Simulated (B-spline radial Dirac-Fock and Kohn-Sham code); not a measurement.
## Core and valence levels of Th²⁶⁺

System: the Th²⁶⁺ ion, [Kr] 4d10 4f14 5s2 5p2; nuclear rms radius 5.7848 fm (A = 232).

These are calculated numbers from a radial finite-basis atomic code; the model is relaxed Dirac-Fock hole states (ΔSCF) with Breit and QED corrections and a finite nucleus. The model has no electron correlation. Energies are counted from the vacuum level.

All terms are in eV, carry their sign (relaxation lowers the binding energy) and add up to the binding energy; ⟨r⟩ is the mean radius of the orbital in the initial state.

```csv
subshell,−ε (Koopmans),relaxation,Gaunt,retardation,QED,binding energy,⟨r⟩ (bohr)
K (1s),111123.3,-88.14,-491.56,47.19,-236.85,110353.9,0.014
L1 (2s),21318.7,-47.81,-59.21,4.56,-38.64,21177.6,0.058
L2 (2p1/2),20541.0,-53.32,-100.01,9.74,-2.62,20394.7,0.048
L3 (2p3/2),17101.7,-47.83,-64.22,15.07,-4.92,16999.8,0.057
M1 (3s),5914.0,-22.33,-11.90,0.94,-9.12,5871.6,0.152
M2 (3p1/2),5562.0,-23.79,-20.03,1.65,-0.89,5518.9,0.143
M3 (3p3/2),4763.9,-20.89,-12.51,3.08,-1.32,4732.3,0.161
M4 (3d3/2),4207.2,-24.24,-9.20,0.94,0.63,4175.4,0.139
M5 (3d5/2),4044.5,-23.27,-6.55,1.01,0.22,4016.0,0.144
N1 (4s),2003.6,-5.62,-3.02,0.27,-2.43,1992.8,0.330
N2 (4p1/2),1843.9,-5.81,-4.97,0.43,-0.19,1833.4,0.329
N3 (4p3/2),1632.9,-4.57,-2.94,0.79,-0.31,1625.9,0.362
N4 (4d3/2),1377.6,-4.85,-1.81,0.19,0.18,1371.3,0.358
N5 (4d5/2),1337.8,-4.48,-1.18,0.21,0.08,1332.5,0.368
N6 (4f5/2),1003.7,-5.17,-0.29,-0.01,0.16,998.4,0.355
N7 (4f7/2),993.5,-4.96,0.00,-0.01,0.12,988.7,0.360
O1 (5s),881.0,-0.57,-0.93,0.09,-0.71,878.8,0.651
"O2,3 (5p)",778.4,-0.45,-1.07,0.21,-0.07,777.0,0.720
```

For the deepest level, K (1s), the Breit terms make up -0.403 % of the binding energy, QED -0.215 % and orbital relaxation -0.080 %.

Spin-orbit splittings: 2p 3395.0 eV, 3p 786.6 eV, 3d 159.4 eV, 4p 207.5 eV, 4d 38.81 eV, 4f 9.71 eV.

Going to the tabulated ground configuration of the next ion removes an electron from O2,3 (5p), computed at 777.0 eV. NIST lists 830 ± 40 eV as the ionisation energy of this species (theoretical), +53.03 eV from the computed value. Where a p, d or f shell is open in either ion the computed value averages over both j values and all terms, while the table refers to the lowest levels; that difference holds spin-orbit splitting (largest in heavy or highly charged ions), term energies where several electrons share open shells, and correlation, and it can reach 10 % or more.
